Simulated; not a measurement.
Al4+, 9 electrons, occupied as [He] 2s2 2p3 3d2 (not the ground configuration).

All-electron calculation, Dirac Kohn-Sham, SOGGA, spin-unpolarised, spherical densities, point nucleus; open shells fill j = l - 1/2 first. Program: a radial shooting solver on a logarithmic mesh with Libxc functionals.

Energy parts (Ry):
| part | energy |
|---|---|
| total | -453.06894 |
| kinetic | 454.45781 |
| electron-nucleus | -1020.92422 |
| Hartree | 141.82959 |
| exchange-correlation | -28.43211 |

Orbitals (lengths in bohr, moments of r in powers of bohr; r(max) is where P^2 peaks; r(90%) holds 90 % of the orbital's charge):
\begin{tabular}{lrrrrrr}
orbital & occ. & eigenvalue (Ry) & r(90%) & r(max) & <r^2> & <1/r> \\ \hline
1s1/2 & 2 & -121.4491 & 0.214 & 0.07842 & 0.01940 & 12.64 \\
2s1/2 & 2 & -15.76483 & 0.889 & 0.4723 & 0.3867 & 2.569 \\
2p1/2 & 2 & -13.26444 & 0.853 & 0.3931 & 0.3319 & 2.492 \\
2p3/2 & 1 & -13.22150 & 0.856 & 0.3943 & 0.3338 & 2.481 \\
3s1/2 & 0 & -4.34382 & 2.40 & 1.489 & 3.063 & 0.8561 \\
3p1/2 & 0 & -3.70254 & 2.54 & 1.532 & 3.345 & 0.8008 \\
3p3/2 & 0 & -3.69609 & 2.54 & 1.535 & 3.356 & 0.7989 \\
3d3/2 & 2 & -2.81499 & 2.68 & 1.451 & 3.505 & 0.6964 \\
3d5/2 & 0 & -2.81425 & 2.68 & 1.452 & 3.508 & 0.6960 \\
4d3/2 & 0 & -1.37151 & 5.60 & 3.785 & 16.92 & 0.3532 \\
4d5/2 & 0 & -1.37123 & 5.60 & 3.786 & 16.93 & 0.3531 \\
4f5/2 & 0 & -1.23104 & 5.23 & 3.163 & 14.35 & 0.3180 \\
4f7/2 & 0 & -1.23099 & 5.23 & 3.163 & 14.35 & 0.3180 \\
\end{tabular}

The highest occupied level is 3d3/2 at -38.300 eV. The configuration is held as typed, so some empty levels lie below it. Summed over all electrons, <r^2> = 8.820 bohr^2, which gives a Langevin (diamagnetic) susceptibility term of -6.99 x 10^-6 cm^3/mol. The density falls to 0.001 e/bohr^3 at r = 3.26 bohr.

Run time: the run behind this took 0.07 s of wall time on one thread (processor not recorded).
